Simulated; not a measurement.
`[BH2][GeH]([CH3])[SiH3]` + `COCCO` → `BOCCO` + `[CH3][GeH]([CH3])[SiH3]`  (formal exchange of groups at a B–Ge bond)

Calculated with an electronic-structure code (gas phase, PBE0-D4/def2-TZVP geometries, no zero-point term in ΔE). CBS: MP2 limit from def2 TZ/QZ plus the TZ coupled-cluster correction, frozen cores. Functionals use def2-TZVPP. For Ge outer-core shells are correlated without core-valence functions, which leaves a few kJ/mol of doubt a bond. Scalar relativity is left out up to krypton. Each species was taken in one conformer, which may not be the lowest.

```csv
level,ΔE (kJ/mol)
PBE-D4,-207.1
ωB97X-V,-211.6
```

(1) What does CCSD(T)/CBS give? (Best estimate.)

Largest T1 diagnostic among the species: 0.013.

Answers

(1) The program gave: -215.0 kJ/mol. The listed levels differ from it by 7.9, 3.4 kJ/mol.

CCSD(T)/CBS has its own doubt, a few kJ/mol and more with outer-core shells, so smaller differences from it don't rank the levels.

Wall time of a run on species here: PBE0-D4/def2-TZVP vibrational analysis, 3.4 min. It ran on 4 threads of Intel Xeon Platinum 8259CL. Shared host; development build.
